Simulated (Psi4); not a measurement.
H2Be, charge -1, doublet, at the geometry of the source list (a state made from the parent by changing its charge; the spin is typed, not shown lowest) (a gas-phase anion, which may not be bound at this level).

Psi4 was given this input:
```
memory 2 GB

molecule {
-1 2
Be    0.00000000    0.00000000    0.00000000
H     0.53390000   -0.70850000    0.92260000
H    -0.53390000    0.70850000   -0.92260000
}

set {
  basis 6-311g**
  reference uks
}

energy('b3lyp')
print_variables()
```

Q: What does this run give for the total energy, nuclear repulsion energy?

A: 
```yaml
total_energy: -15.886424 Ha
nuclear_repulsion_energy: 3.5143 Eh
```

A gas-phase anion may not be bound at this level; its values then depend on the basis.

These values belong to the state on which the SCF converged, which isn't shown to be the lowest.
